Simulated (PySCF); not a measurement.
## Ionisation energy of Cf⁵⁴⁺ by level of theory

Cf⁵⁴⁺ [Kr] 4d8 (3F) → Cf⁵⁵⁺ [Kr] 4d7 (4F), as a difference of total energies. Computed with PySCF 2.14 in an uncontracted even-tempered set (18 s from 7.7 bohr⁻², ratio 2.5; 14 p from 10 bohr⁻², ratio 2.5; 8 d from 10 bohr⁻², ratio 2.5; 4 f from 47 bohr⁻², ratio 2.7; 3 g from 70 bohr⁻², ratio 2.7), with the spin-free X2C one-electron Hamiltonian (Gaussian nucleus). The calculations carry no spin-orbit coupling.

```csv
method,ionisation energy (eV)
UHF,3370.6
B3LYP,3372.5
r2SCANh,3373.1
```

Spin-orbit coupling is strong in these open shells (close to jj coupling). The scalar numbers leave it out and a first-order estimate fails, so it can dominate the gap to the real levels.

Breit and QED terms and the two-electron picture change are absent.

For comparison: 3340 ± 5 eV (theoretical estimate listed by NIST; NIST Atomic Spectra Database, ionization energies).
